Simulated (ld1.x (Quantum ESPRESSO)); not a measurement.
## Logarithmic derivatives: Er (Z = 68), PAW

```
Element                 : Er
Generator               : ld1.x (Quantum ESPRESSO) 7.5
Type                    : PAW
Functional              : PBEsol
Relativity              : fully relativistic
Frozen core             : [Kr] 4d10
Valence charge          : 22
Reference configuration : 4f12 5s2 5p6 5d0 6s1.5 6p0.5
Partial waves           : 5s (bound): rcut 1.60, rcutus 1.95 bohr; 6s (bound): rcut 1.60, rcutus 1.95 bohr; 5p (bound): rcut 2.00, rcutus 2.10 bohr; 6p (bound): rcut 2.00, rcutus 2.10 bohr; 5d (bound, empty): rcut 2.15, rcutus 2.50 bohr; 5d channel at 1 Ry: rcut 2.15, rcutus 2.50 bohr; 4f (bound): rcut 1.05, rcutus 1.25 bohr; 4f channel at 3.25 Ry: rcut 1.05, rcutus 1.25 bohr
Local potential         : all-electron potential smoothed inside 1.75 bohr (lloc = -1)
Core correction         : Bessel-smoothed model core inside 0.85 bohr
Augmentation charge     : BESSEL, radius 0.90 bohr
```

Open shells are filled in proportion to 2j + 1 (rel_dist='average').

The phase is arctan(r·u′/u) with u = r·R(r), unwrapped; energies in Ry, scanned from -6 to 5 Ry. A pole is an energy at which the radial function vanishes at the test radius. The pseudo phase is shifted by a multiple of π to meet the all-electron one at the reference energy, and phase errors are pseudo minus all-electron; the curves can meet again beyond the range given. Levels narrower than the energy grid can be missing from the lists of poles.

For each channel, where are the poles, and over which energies does the pseudopotential scatter like the atom?

```csv
channel,radius (bohr),reference energy (Ry),"poles, all-electron","poles, pseudo",unbroken range about the reference energy with phases within 0.05 rad,phase error 1 Ry above the reference energy (rad)
s,2.72,-0.32,"-3.80, 3.06","-3.80, 3.11",the whole range,+0.002
p1/2,2.72,-0.12,"-2.12, 4.28","-2.12, 4.34",the whole range,+0.002
p3/2,2.72,-0.10,"-1.65, 4.80","-1.65, 4.88",the whole range,+0.001
d3/2,2.72,-0.12,0.88,0.88,below 3.4,-0.000
d5/2,2.72,-0.10,0.96,0.96,below 3.3,-0.000
f5/2,2.72,-0.33,"-0.30, 4.10","-0.30, 4.10",the whole range,+0.000
f7/2,2.72,-0.26,"-0.22, 4.13","-0.22, 4.13",the whole range,+0.000
```

The ghost test of this file was not conclusive.

Phases in the f7/2 channel:

```
E (Ry)  all-electron  pseudo
 -6.00         1.430   1.430
 -5.74         1.427   1.427
 -5.48         1.424   1.424
 -5.22         1.421   1.421
 -4.96         1.417   1.417
 -4.70         1.414   1.414
 -4.44         1.410   1.410
 -4.18         1.406   1.406
 -3.92         1.401   1.401
 -3.66         1.397   1.397
 -3.40         1.391   1.391
 -3.14         1.386   1.386
 -2.88         1.379   1.379
 -2.62         1.372   1.372
 -2.36         1.364   1.364
 -2.10         1.355   1.355
 -1.84         1.345   1.345
 -1.58         1.332   1.332
 -1.32         1.317   1.317
 -1.06         1.298   1.298
 -0.80         1.271   1.271
 -0.54         1.217   1.217
 -0.28        -0.144  -0.144
 -0.02        -1.829  -1.828
  0.24        -1.901  -1.901
  0.50        -1.961  -1.961
  0.76        -2.034  -2.034
  1.02        -2.138  -2.138
  1.28        -2.304  -2.304
  1.54        -2.599  -2.599
  1.80        -3.114  -3.114
  2.06        -3.713  -3.712
  2.32        -4.109  -4.108
  2.58        -4.327  -4.326
  2.84        -4.455  -4.455
  3.10        -4.539  -4.539
  3.36        -4.599  -4.599
  3.62        -4.644  -4.644
  3.88        -4.681  -4.681
  4.14        -4.713  -4.713
  4.40        -4.742  -4.742
  4.66        -4.770  -4.770
  4.92        -4.798  -4.797
```

The run behind this took 3.2 s of wall time on one thread (processor not recorded).
